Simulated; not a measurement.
The numbers below are computed, except where a source is named.
Species: the protactinium ion Pa4+. Configuration: [Hg] 5f(up 1, down 1) 6p(up 3, down 2) (spins set by hand, not the high-spin state). Code: a radial shooting solver on a logarithmic mesh with Libxc functionals. Model: scalar-relativistic Kohn-Sham, PBE, spin-polarised, spherical densities, point nucleus.

Normalised radial functions P(r) = r R(r), r in bohr:

r	5d down	6s up	5f down
0.001333	0.0001	0.0771	0.0000
0.001539	0.0001	0.0838	0.0000
0.001777	0.0001	0.0907	0.0000
0.002069	0.0002	0.0981	0.0000
0.00239	0.0002	0.1050	0.0000
0.00276	0.0004	0.1117	0.0000
0.003213	0.0005	0.1181	0.0000
0.00371	0.0008	0.1233	0.0000
0.004285	0.0011	0.1271	0.0000
0.004988	0.0017	0.1291	0.0000
0.005761	0.0024	0.1285	0.0000
0.006653	0.0036	0.1246	0.0000
0.007684	0.0052	0.1168	0.0000
0.008945	0.0076	0.1035	0.0001
0.01033	0.0110	0.0854	0.0001
0.01193	0.0157	0.0615	0.0002
0.01389	0.0228	0.0297	0.0004
0.01604	0.0323	-0.0062	0.0006
0.01853	0.0452	-0.0464	0.0010
0.02157	0.0638	-0.0910	0.0017
0.02491	0.0873	-0.1318	0.0027
0.02876	0.1177	-0.1664	0.0044
0.03322	0.1561	-0.1890	0.0070
0.03867	0.2057	-0.1929	0.0114
0.04466	0.2605	-0.1718	0.0177
0.05158	0.3206	-0.1234	0.0272
0.06005	0.3843	-0.0436	0.0419
0.06935	0.4365	0.0513	0.0617
0.08009	0.4695	0.1504	0.0888
0.09324	0.4682	0.2357	0.1267
0.1077	0.4183	0.2731	0.1721
0.1244	0.3105	0.2473	0.2258
0.1436	0.1430	0.1508	0.2851
0.1672	-0.0852	-0.0135	0.3474
0.1931	-0.3199	-0.1899	0.3973
0.223	-0.5278	-0.3311	0.4274
0.2596	-0.6615	-0.3805	0.4246
0.2998	-0.6593	-0.2970	0.3784
0.3462	-0.5079	-0.0937	0.2840
0.4031	-0.1976	0.1901	0.1330
0.4655	0.1908	0.4321	-0.0495
0.5376	0.5980	0.5544	-0.2541
0.6209	0.9444	0.4971	-0.4598
0.7228	1.1726	0.2396	-0.6525
0.8347	1.2259	-0.1283	-0.7903
0.964	1.1318	-0.5153	-0.8714
1.122	0.9226	-0.8346	-0.8921
1.296	0.6822	-0.9855	-0.8563
1.497	0.4539	-0.9755	-0.7775
1.743	0.2616	-0.8260	-0.6617
2.012	0.1369	-0.6150	-0.5352
2.324	0.0626	-0.4001	-0.4062
2.684	0.0245	-0.2262	-0.2875
3.125	0.0076	-0.1053	-0.1834
3.609	0.0020	-0.0430	-0.1086
4.168	0.0004	-0.0144	-0.0572
4.852	0.0001	-0.0036	-0.0251
5.603	0.0000	-0.0007	-0.0097

5d down: eigenvalue -128.38 eV, 2 radial nodes at r = 0.158, 0.435 bohr, <r> = 0.905 bohr, 90 % of the charge inside 1.32 bohr. 6s up: eigenvalue -80.548 eV, 5 radial nodes at r = 0.0157, 0.0643, 0.165, 0.365, 0.796 bohr, <r> = 1.49 bohr, 90 % of the charge inside 2.10 bohr. 5f down: eigenvalue -36.255 eV, 1 radial node at r = 0.449 bohr, <r> = 1.41 bohr, 90 % of the charge inside 2.23 bohr.

Timing: the run behind this took 0.47 s of wall time on one thread (processor not recorded).
